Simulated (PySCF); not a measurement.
Someone meant to run PBE0/cc-pVDZ run with PySCF on Cl₂Mg, triplet, geometry from GFN2-xTB (such geometries of metal compounds can be far from the true shape) (a higher spin typed on purpose: for a closed-shell molecule this is an excited state).

The PySCF input:
```python
from pyscf import gto, scf, dft

mol = gto.M(
    atom='''
Mg    0.00000000    0.00000000    0.00000000
Cl    0.00000000    0.00000000    2.37523307
Cl   -0.00000000   -0.00000000   -2.37523307
''',
    basis='cc-pvdz',
    spin=2,
    verbose=4,
)

mf = dft.UKS(mol)
mf.xc = '25*HF + 0.75*PBE, PBE'
mf.kernel()
```

Output, abridged:

```
cycle= 29 E= -2972.61765199271  delta_E= 0.000377  |g|= 0.0382  |ddm|= 0.0375

cycle= 30 E= -2972.61783080832  delta_E= -0.000179  |g|= 0.0377  |ddm|= 0.0109

cycle= 31 E= -2972.61839225674  delta_E= -0.000561  |g|= 0.038  |ddm|= 0.0284

cycle= 32 E= -2972.61817692894  delta_E= 0.000215  |g|= 0.0398  |ddm|= 0.0123

cycle= 33 E= -2972.61770430337  delta_E= 0.000473  |g|= 0.0376  |ddm|= 0.0255

cycle= 34 E= -2972.61808862433  delta_E= -0.000384  |g|= 0.0375  |ddm|= 0.0204

cycle= 35 E= -2972.61802228071  delta_E= 6.63e-05  |g|= 0.0376  |ddm|= 0.00288

cycle= 36 E= -2972.61823555869  delta_E= -0.000213  |g|= 0.0375  |ddm|= 0.00912

cycle= 37 E= -2972.6182438799  delta_E= -8.32e-06  |g|= 0.0375  |ddm|= 0.00142

cycle= 38 E= -2972.61834940081  delta_E= -0.000106  |g|= 0.0375  |ddm|= 0.0134

cycle= 39 E= -2972.61825667815  delta_E= 9.27e-05  |g|= 0.0374  |ddm|= 0.00929

cycle= 40 E= -2972.61807289772  delta_E= 0.000184  |g|= 0.0369  |ddm|= 0.0193

cycle= 41 E= -2972.61812704073  delta_E= -5.41e-05  |g|= 0.0377  |ddm|= 0.00708

cycle= 42 E= -2972.61804671368  delta_E= 8.03e-05  |g|= 0.0368  |ddm|= 0.00533

cycle= 43 E= -2972.61816955862  delta_E= -0.000123  |g|= 0.0368  |ddm|= 0.0062

cycle= 44 E= -2972.61808867535  delta_E= 8.09e-05  |g|= 0.0367  |ddm|= 0.00529

cycle= 45 E= -2972.61830676072  delta_E= -0.000218  |g|= 0.0367  |ddm|= 0.0124

cycle= 46 E= -2972.61833845522  delta_E= -3.17e-05  |g|= 0.0368  |ddm|= 0.00389

cycle= 47 E= -2972.61826687217  delta_E= 7.16e-05  |g|= 0.0365  |ddm|= 0.0115

cycle= 48 E= -2972.61839993363  delta_E= -0.000133  |g|= 0.0364  |ddm|= 0.0174

cycle= 49 E= -2972.6184207053  delta_E= -2.08e-05  |g|= 0.0364  |ddm|= 0.00313

cycle= 50 E= -2972.61841402735  delta_E= 6.68e-06  |g|= 0.0402  |ddm|= 0.0126
SCF not converged.
SCF energy = -2972.61841402735 after 50 cycles  <S^2> = 2.1475201  2S+1 = 3.0967855
```

**Question.** Why isn't this the intended calculation, and what should change?

**Answer.** Exact exchange was typed in per cent. The run doesn't converge: `SCF not converged.`. Mend: '0.25*HF + 0.75*PBE, PBE'.
```diff
 mf = dft.UKS(mol)
-mf.xc = '25*HF + 0.75*PBE, PBE'
+mf.xc = 'pbe0'
 mf.kernel()
```
The mended run converges to -1120.04848 Eh.
